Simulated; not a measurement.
C$_{3}$H$_{6}$BClO at its PBE0-D4/def2-TZVP geometry, where that method's forces vanish. Charge 0, multiplicity 1. The bonds changed during the relaxation, so this is another structure than the one it started from.

| atom | x (Å) | y (Å) | z (Å) |
| --- | --- | --- | --- |
| O1 | -0.766 | -1.901 | 0.726 |
| C2 | -0.232 | -0.784 | 0.380 |
| Cl3 | 2.015 | -1.019 | -0.565 |
| B4 | 1.069 | 0.067 | 0.711 |
| C5 | 0.327 | 1.249 | -0.144 |
| C6 | -0.764 | 0.226 | -0.579 |
| H7 | -1.525 | -2.127 | 0.164 |
| H8 | 1.640 | 0.150 | 1.759 |
| H9 | -0.104 | 2.038 | 0.475 |
| H10 | 0.877 | 1.701 | -0.968 |
| H11 | -1.801 | 0.494 | -0.336 |
| H12 | -0.737 | -0.094 | -1.624 |

Q: For each bond, give half the difference of the two atoms' forces along it (eV/Å; positive pushes the atoms apart) under PBE-D4, r2SCAN-D4, B3LYP-D4, ωB97M-V in def2-TZVPP. (An estimate is asked.)

A: the program gave:
| bond | length (Å) | PBE-D4 | r2SCAN-D4 | B3LYP-D4 | ωB97M-V |
| --- | --- | --- | --- | --- | --- |
| O1–C2 | 1.285 | 0.70 | 0.43 | 0.22 | 0.04 |
| O1–H7 | 0.971 | 0.35 | -0.02 | -0.04 | -0.11 |
| C2–B4 | 1.590 | -0.26 | -0.13 | -0.02 | 0.13 |
| C2–C6 | 1.491 | -0.14 | -0.07 | 0.09 | 0.14 |
| Cl3–B4 | 1.925 | 0.17 | 0.18 | 0.31 | 0.10 |
| B4–C5 | 1.637 | 0.01 | 0.06 | 0.12 | 0.11 |
| B4–H8 | 1.196 | 0.01 | -0.10 | -0.20 | -0.19 |
| C5–C6 | 1.557 | 0.08 | 0.18 | 0.29 | 0.20 |
| C5–H9 | 1.092 | 0.10 | -0.05 | -0.12 | -0.11 |
| C5–H10 | 1.089 | 0.09 | -0.06 | -0.12 | -0.10 |
| C6–H11 | 1.098 | 0.08 | -0.04 | -0.14 | -0.12 |
| C6–H12 | 1.093 | 0.10 | -0.05 | -0.13 | -0.15 |

B3LYP here is the variant with VWN-RPA as its local correlation; programs differ in this.

Wall-clock times of runs on this molecule (12 atoms): PBE-D4/def2-TZVPP single point, 3.7 s; PBE0-D4/def2-TZVPP single point, 4.8 s; B3LYP-D4/def2-TZVPP single point, 7.5 s; B97M-V/def2-TZVPP single point, 14 s; PBE0-D4/def2-TZVP relaxation, 58 s; PBE0-D4/def2-TZVP vibrational analysis, 4.1 min. They ran on 4 threads of Arm Neoverse V1. The hosts were shared with other jobs. The program was a development build.
